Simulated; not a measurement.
def2 core potentials replace the inner electrons of Sn.

Species: Ge10Sn4H20 nanodot, form with Sn on one chosen set of sites (charge 0, multiplicity 1).

The numbers are results of PBE-D3(BJ)/def2-SVP, not measurements. No frequencies were computed at this level.

Input:
```yaml
crystal:
  periodic: [false, false, false]
  atoms:
    - { symbol: Sn, position_ang: [-1.927653, 1.038416, 0.464509] }
    - { symbol: Ge, position_ang: [-0.763865, -0.763138, 1.973889] }
    - { symbol: Ge, position_ang: [-0.192834, 2.463542, -1.095032] }
    - { symbol: Sn, position_ang: [1.038969, -1.927911, 0.464168] }
    - { symbol: Ge, position_ang: [0.632922, 0.632938, -2.599054] }
    - { symbol: Ge, position_ang: [2.463643, -0.192684, -1.095028] }
    - { symbol: Ge, position_ang: [-3.680165, -0.581951, -0.580305] }
    - { symbol: Ge, position_ang: [-2.511656, -2.51184, -1.515482] }
    - { symbol: Ge, position_ang: [-0.582189, -3.680123, -0.580189] }
    - { symbol: Sn, position_ang: [-1.154601, -1.154517, -3.497593] }
    - { symbol: Ge, position_ang: [0.384901, 0.384801, 3.767778] }
    - { symbol: Ge, position_ang: [0.859721, 3.634657, 0.770902] }
    - { symbol: Sn, position_ang: [1.97871, 1.978461, 2.429012] }
    - { symbol: Ge, position_ang: [3.634604, 0.859778, 0.770953] }
    - { symbol: H, position_ang: [-2.92234, 1.821326, 1.600494] }
    - { symbol: H, position_ang: [-1.739859, -1.739998, 2.61199] }
    - { symbol: H, position_ang: [-1.268814, 3.392599, -1.704439] }
    - { symbol: H, position_ang: [1.821397, -2.922482, 1.600629] }
    - { symbol: H, position_ang: [1.516691, 1.516665, -3.51256] }
    - { symbol: H, position_ang: [3.392432, -1.268915, -1.704404] }
    - { symbol: H, position_ang: [-4.55878, -0.051311, -1.688826] }
    - { symbol: H, position_ang: [-4.67914, -1.185473, 0.377155] }
    - { symbol: H, position_ang: [-3.331453, -3.331237, -2.554654] }
    - { symbol: H, position_ang: [-0.051377, -4.558607, -1.68872] }
    - { symbol: H, position_ang: [-1.185516, -4.679276, 0.377234] }
    - { symbol: H, position_ang: [-0.022766, -1.833716, -4.605261] }
    - { symbol: H, position_ang: [-1.83373, -0.022694, -4.605305] }
    - { symbol: H, position_ang: [-0.420825, 1.270452, 4.694212] }
    - { symbol: H, position_ang: [1.270599, -0.42079, 4.694279] }
    - { symbol: H, position_ang: [-0.168403, 4.576013, 1.358463] }
    - { symbol: H, position_ang: [1.870927, 4.58349, 0.158599] }
    - { symbol: H, position_ang: [2.971006, 2.971079, 3.395532] }
    - { symbol: H, position_ang: [4.575922, -0.16842, 1.358466] }
    - { symbol: H, position_ang: [4.58352, 1.870865, 0.15859] }
basis:
  gaussian: { orbitals: def2-svp }
hamiltonian:
  xc: pbe
  dispersion: d3bj
relax:
  max_steps: 150
  f_tol: 0.02
scf:
  lower_state_search: "off"
```

Output:

```
Functional definition: PBE
these checks for a lower state are left out or cut short: stability, starts, cluster_reference, orbital_swaps, neighbouring_geometries, increment
5834 factors; their error is unknown
mean field evaluation 1: about -588676.0800 eV, gradient 6.4e1 eV
mean field evaluation 2: about -588673.7870 eV, gradient 7.4e1 eV
mean field evaluation 4: about -588682.0854 eV, gradient 5.4e0 eV
mean field evaluation 8: about -588682.1490 eV, gradient 6.4e-1 eV
mean field evaluation 16: about -588681.8188 eV, gradient 1.3e-3 eV
mean field -588681.81881959 eV, -21633.6578187517 hartree, gradient 1.8e-6 eV, S^2 0.000000; 0 other end points of the search recorded, 0 dependent functions left out
reference -588681.81890685 eV, -21633.6578219584 hartree; 214, 214 occupied and 310, 310 virtual orbitals, 5834 factors
relax step   1: F+E_penalty+E_count = -588683.78794190 eV  Δ(F+E_penalty+E_count) = +0.000e0 eV  max|allowed force component| = 9.769e-1 eV/Å  Δτ_max = 0.0000 Å  (21 SCF iters, accepted)
these checks for a lower state are left out or cut short: stability, starts, cluster_reference, orbital_swaps, neighbouring_geometries, increment
5834 factors; their error is unknown
mean field evaluation 32: about -588682.9056 eV, gradient 2.7e-6 eV
mean field -588682.90564258 eV, -21633.6977587598 hartree, gradient 2.7e-6 eV, S^2 0.000000; 0 other end points of the search recorded, 0 dependent functions left out
reference -588682.90573084 eV, -21633.6977620032 hartree; 214, 214 occupied and 310, 310 virtual orbitals, 5834 factors
relax step   2: F+E_penalty+E_count = -588684.86553518 eV  Δ(F+E_penalty+E_count) = -1.078e0 eV  max|allowed force component| = 6.096e-1 eV/Å  Δτ_max = 0.1949 Å  (24 SCF iters, accepted)
these checks for a lower state are left out or cut short: stability, starts, cluster_reference, orbital_swaps, neighbouring_geometries, increment
5834 factors; their error is unknown
mean field -588683.31422464 eV, -21633.7127738737 hartree, gradient 2.3e-6 eV, S^2 0.000000; 0 other end points of the search recorded, 0 dependent functions left out
reference -588683.31431417 eV, -21633.7127771637 hartree; 214, 214 occupied and 310, 310 virtual orbitals, 5834 factors
relax step   3: F+E_penalty+E_count = -588685.25743890 eV  Δ(F+E_penalty+E_count) = -3.919e-1 eV  max|allowed force component| = 2.161e-1 eV/Å  Δτ_max = 0.1999 Å  (23 SCF iters, accepted)
these checks for a lower state are left out or cut short: stability, starts, cluster_reference, orbital_swaps, neighbouring_geometries, increment
5834 factors; their error is unknown
mean field -588683.43379838 eV, -21633.7171681276 hartree, gradient 2.3e-6 eV, S^2 0.000000; 0 other end points of the search recorded, 0 dependent functions left out
reference -588683.43388769 eV, -21633.7171714096 hartree; 214, 214 occupied and 310, 310 virtual orbitals, 5834 factors
relax step   4: F+E_penalty+E_count = -588685.37312283 eV  Δ(F+E_penalty+E_count) = -1.157e-1 eV  max|allowed force component| = 9.955e-2 eV/Å  Δτ_max = 0.2000 Å  (19 SCF iters, accepted)
these checks for a lower state are left out or cut short: stability, starts, cluster_reference, orbital_swaps, neighbouring_geometries, increment
5834 factors; their error is unknown
mean field -588683.48557201 eV, -21633.7190707732 hartree, gradient 1.6e-6 eV, S^2 0.000000; 0 other end points of the search recorded, 0 dependent functions left out
reference -588683.48566129 eV, -21633.7190740545 hartree; 214, 214 occupied and 310, 310 virtual orbitals, 5834 factors
relax step   5: F+E_penalty+E_count = -588685.41674522 eV  Δ(F+E_penalty+E_count) = -4.362e-2 eV  max|allowed force component| = 1.300e-1 eV/Å  Δτ_max = 0.1941 Å  (19 SCF iters, accepted)
these checks for a lower state are left out or cut short: stability, starts, cluster_reference, orbital_swaps, neighbouring_geometries, increment
5834 factors; their error is unknown
mean field -588683.50327065 eV, -21633.7197211862 hartree, gradient 9.9e-7 eV, S^2 0.000000; 0 other end points of the search recorded, 0 dependent functions left out
reference -588683.50336008 eV, -21633.7197244730 hartree; 214, 214 occupied and 310, 310 virtual orbitals, 5834 factors
relax step   6: F+E_penalty+E_count = -588685.43139359 eV  Δ(F+E_penalty+E_count) = -1.465e-2 eV  max|allowed force component| = 1.043e-1 eV/Å  Δτ_max = 0.0784 Å  (19 SCF iters, accepted)
these checks for a lower state are left out or cut short: stability, starts, cluster_reference, orbital_swaps, neighbouring_geometries, increment
5834 factors; their error is unknown
mean field evaluation 64: about -588683.5116 eV, gradient 1.3e-1 eV
mean field -588683.51164257 eV, -21633.7200288487 hartree, gradient 2.1e-6 eV, S^2 0.000000; 0 other end points of the search recorded, 0 dependent functions left out
reference -588683.51173197 eV, -21633.7200321341 hartree; 214, 214 occupied and 310, 310 virtual orbitals, 5834 factors
relax step   7: F+E_penalty+E_count = -588685.44248876 eV  Δ(F+E_penalty+E_count) = -1.110e-2 eV  max|allowed force component| = 1.081e-2 eV/Å  Δτ_max = 0.0523 Å  (20 SCF iters, accepted)
these checks for a lower state are left out or cut short: stability, starts, cluster_reference, orbital_swaps, neighbouring_geometries, increment
5834 factors; their error is unknown
mean field -588683.51334520 eV, -21633.7200914191 hartree, gradient 1.9e-6 eV, S^2 0.000000; 0 other end points of the search recorded, 0 dependent functions left out
reference -588683.51343468 eV, -21633.7200947075 hartree; 214, 214 occupied and 310, 310 virtual orbitals, 5834 factors
relax step   8: F+E_penalty+E_count = -588685.44379170 eV  Δ(F+E_penalty+E_count) = -1.303e-3 eV  max|allowed force component| = 9.107e-3 eV/Å  Δτ_max = 0.0354 Å  (19 SCF iters, accepted)
Total energy: -588685.44388118 eV, -21633.7910373078 hartree
Atom 0 at    -2.237809     0.756444     0.765472 Å, force     0.003002    -0.003328     0.007015 eV/Å
Atom 1 at    -0.704608    -0.704611     2.338664 Å, force     0.001790     0.001902    -0.000327 eV/Å
Atom 2 at    -0.650822     2.227719    -0.745453 Å, force     0.009106    -0.000991    -0.006361 eV/Å
Atom 3 at     0.756417    -2.237823     0.765474 Å, force    -0.003268     0.002941     0.006950 eV/Å
Atom 4 at     0.784594     0.784584    -2.121968 Å, force     0.001776     0.001731     0.002353 eV/Å
Atom 5 at     2.227713    -0.650858    -0.745459 Å, force    -0.001022     0.009107    -0.006344 eV/Å
Atom 6 at    -3.689607    -0.847715    -0.744033 Å, force     0.006762     0.001698     0.002450 eV/Å
Atom 7 at    -2.247418    -2.247398    -2.148194 Å, force    -0.000883    -0.000910     0.003833 eV/Å
Atom 8 at    -0.847756    -3.689610    -0.744033 Å, force     0.001685     0.006791     0.002460 eV/Å
Atom 9 at    -0.725449    -0.725433    -3.671308 Å, force    -0.001881    -0.001883    -0.001760 eV/Å
Atom 10 at     0.719057     0.719032     3.738974 Å, force    -0.000722    -0.000744     0.000800 eV/Å
Atom 11 at     0.715600     3.711241     0.650242 Å, force    -0.002144    -0.006770     0.001185 eV/Å
Atom 12 at     2.240871     2.240846     2.216832 Å, force    -0.001999    -0.002029    -0.005928 eV/Å
Atom 13 at     3.711246     0.715581     0.650212 Å, force    -0.006776    -0.002166     0.001186 eV/Å
Atom 14 at    -3.262389     1.798539     1.711227 Å, force     0.001924    -0.003514    -0.006426 eV/Å
Atom 15 at    -1.605173    -1.605147     3.245332 Å, force    -0.000022    -0.000040     0.004930 eV/Å
Atom 16 at    -1.528612     3.081133    -1.717689 Å, force     0.000083     0.000826    -0.002855 eV/Å
Atom 17 at     1.798501    -3.262414     1.711230 Å, force    -0.003518     0.001927    -0.006430 eV/Å
Atom 18 at     1.698370     1.698335    -3.004527 Å, force    -0.008232    -0.008219     0.008591 eV/Å
Atom 19 at     3.081119    -1.528661    -1.717695 Å, force     0.000810     0.000102    -0.002836 eV/Å
Atom 20 at    -4.630922    -0.003956    -1.654584 Å, force    -0.003100    -0.000914    -0.002079 eV/Å
Atom 21 at    -4.587716    -1.749013     0.156060 Å, force    -0.000685     0.000500    -0.003018 eV/Å
Atom 22 at    -3.149770    -3.149739    -3.050867 Å, force    -0.000543    -0.000537    -0.001613 eV/Å
Atom 23 at    -0.004014    -4.630940    -1.654584 Å, force    -0.000908    -0.003096    -0.002073 eV/Å
Atom 24 at    -1.749073    -4.587699     0.156062 Å, force     0.000509    -0.000682    -0.003025 eV/Å
Atom 25 at     0.263702    -1.721334    -4.692588 Å, force     0.000313     0.002231     0.001603 eV/Å
Atom 26 at    -1.721354     0.263735    -4.692564 Å, force     0.002226     0.000317     0.001595 eV/Å
Atom 27 at    -0.169240     1.608049     4.660381 Å, force    -0.001975     0.002230     0.001764 eV/Å
Atom 28 at     1.608070    -0.169287     4.660365 Å, force     0.002229    -0.001961     0.001759 eV/Å
Atom 29 at    -0.209307     4.641466     1.490420 Å, force    -0.001818     0.002717     0.006175 eV/Å
Atom 30 at     1.603240     4.618429    -0.253304 Å, force     0.000866     0.004560    -0.006174 eV/Å
Atom 31 at     3.252634     3.252589     3.204897 Å, force    -0.000860    -0.000859     0.002595 eV/Å
Atom 32 at     4.641506    -0.209315     1.490365 Å, force     0.002713    -0.001803     0.006176 eV/Å
Atom 33 at     4.618398     1.603230    -0.253359 Å, force     0.004562     0.000867    -0.006170 eV/Å
Dipole moment:    -0.004076    -0.004075     0.019850 e Å
Checks for a lower state left out: stability, starts, cluster_reference, orbital_swaps, neighbouring_geometries, increment
```

Cost: very roughly 12 core-minutes.
